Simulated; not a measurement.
A set of 12 reactions (germylene extrusion), with CCSD(T)/CBS values in kJ/mol:

```json
{"reaction": "`[GeH3][CH]1BOB1` → `B1CBO1` + `[GeH2]`", "ΔE": "181.1"}
{"reaction": "`C[CH](C)[Ge]([Cl])([Cl])[CH](C)C` → `[Cl][Ge][Cl]` + `CC(C)C(C)C`", "ΔE": "87.9"}
{"reaction": "`CC#[C][GeH2][NH2]` → `C#CC` + `[NH2][GeH]`", "ΔE": "104.7"}
{"reaction": "`[OH][Ge]([Cl])([Cl])[Cl]` → Cl₂ + `[OH][Ge][Cl]`", "ΔE": "341.8"}
{"reaction": "`[OH][GeH]([F])[SiH3]` → `[OH][Ge][F]` + SiH₄", "ΔE": "38.9"}
{"reaction": "`[CH3][GeH]([NH2])[F]` → `CF` + `[NH2][GeH]`", "ΔE": "257.6"}
{"reaction": "`C[O][GeH2][SeH]` → `C[O][GeH]` + H₂Se", "ΔE": "165.3"}
{"reaction": "`B[CH2][GeH2][SiH3]` → `BC[SiH3]` + `[GeH2]`", "ΔE": "180.9"}
{"reaction": "`[CH3][GeH]([NH2])[F]` → `[F][GeH]` + CH₃NH₂", "ΔE": "226.2"}
{"reaction": "`[OH][GeH]([F])[SiH3]` → `[OH][GeH]` + `F[SiH3]`", "ΔE": "58.9"}
{"reaction": "`[Cl][GeH3]` → `[Cl][GeH]` + H₂", "ΔE": "130.2"}
{"reaction": "`FC(F)(F)[O][GeH2][Cl]` → `[Cl][GeH]` + `OC(F)(F)F`", "ΔE": "147.3"}
```

Program: an electronic-structure code. Geometries: PBE0-D4/def2-TZVP. ΔE: electronic, gas phase. CCSD(T)/CBS is the MP2 limit (def2-TZVPP, def2-QZVPP) plus CCSD(T) − MP2 in def2-TZVPP, frozen cores. This one scheme is used for every species. DFT in def2-TZVPP. B3LYP here is the variant with VWN-RPA as its local correlation; programs differ in this. For Ge, Se outer-core shells are correlated without core-valence functions, which leaves a few kJ/mol of doubt a bond. Scalar relativity is left out up to krypton. One conformer a species, not always the lowest.

Give the mean, mean absolute and largest difference (level minus CCSD(T)/CBS, kJ/mol) for: PBE-D4, r2SCAN-D4, ωB97X-V, ωB97M-V, B2PLYP, PBE, r2SCAN, PBE0, B3LYP, HF/def2-TZVPP, SCS-MP2/def2-TZVPP, CCSD/def2-TZVPP, HF/def2-QZVPP, SCS-MP2/def2-QZVPP. (Estimate.)

The calculation gave: 
| level | mean | mean absolute | largest |
| --- | --- | --- | --- |
| PBE-D4 | -10.9 | 13.5 | -26.6 |
| r2SCAN-D4 | 8.7 | 9.1 | 17.5 |
| ωB97X-V | 6.3 | 6.9 | 14.7 |
| ωB97M-V | -9.2 | 9.2 | -14.4 |
| B2PLYP | -12.2 | 12.2 | -22.9 |
| PBE | -19.9 | 20.3 | -37.8 |
| r2SCAN | 6.2 | 7.6 | 15.5 |
| PBE0 | -2.6 | 7.0 | -18.8 |
| B3LYP | -34.8 | 34.8 | -55.7 |
| HF/def2-TZVPP | -14.7 | 19.9 | -53.7 |
| SCS-MP2/def2-TZVPP | 10.3 | 10.5 | 26.9 |
| CCSD/def2-TZVPP | 6.8 | 7.9 | 21.8 |
| HF/def2-QZVPP | -16.6 | 21.0 | -56.1 |
| SCS-MP2/def2-QZVPP | 5.5 | 6.5 | 15.8 |

The largest T1 diagnostic in the set is 0.016, for `C[O][GeH]` (customary mark 0.02).

CCSD(T)/CBS is a level of theory with its own doubt, and the functionals carry their triple-zeta basis error, so these figures describe this set and don't rank the functionals.

Wall-clock times of runs on species here (2 to 23 atoms): PBE-D4/def2-TZVPP single point (31 runs), 0.1 to 6 s each on 2 to 6 threads, plus one NVIDIA H100 GPU for 3 of the runs; B97M-V/def2-TZVPP single point (26 runs), 0.15 to 11 s each on 2 to 4 threads, plus one NVIDIA H100 GPU for one of the runs; PBE0-D4/def2-TZVP relaxation (31 runs), 0.15 to 53 s each on 2 to 6 threads, plus one NVIDIA H100 GPU for 4 of the runs; PBE0-D4/def2-TZVP vibrational analysis (25 runs), 0.15 s to 1.9 min each on 2 to 4 threads. They ran on various AMD EPYC, Arm Neoverse and Intel Xeon processors (where recorded). Some hosts and some GPUs were shared, so the times are rough. The program was a development build.
